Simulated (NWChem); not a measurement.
|  | SMILES | formula | geometry optimised at |
|---|---|---|---|
| A | C[C@@H](O)[SiH3] | C2H8OSi | PBE0/def2-SVP |
| B | C1[SiH2]N[SiH2]1 | CH7NSi2 | PBE-D3(BJ)/def2-SVP |
| C | [SiH2]1OCC1 | C2H6OSi | PBE-D3(BJ)/def2-SVP |
| D | [OH][Zr]([F])([F])[F] | ZrHOF3 | PBE0/def2-SVP |

### Question
Rank by dipole moment, lowest first, as NWChem gives it at B3LYP/def2-SVP; def2 core potentials past Kr. Flexible species stand in one conformer each, which need not be the lowest.

### Answer
B (0.38 D), A (1.16 D), C (1.87 D), D (2.78 D)
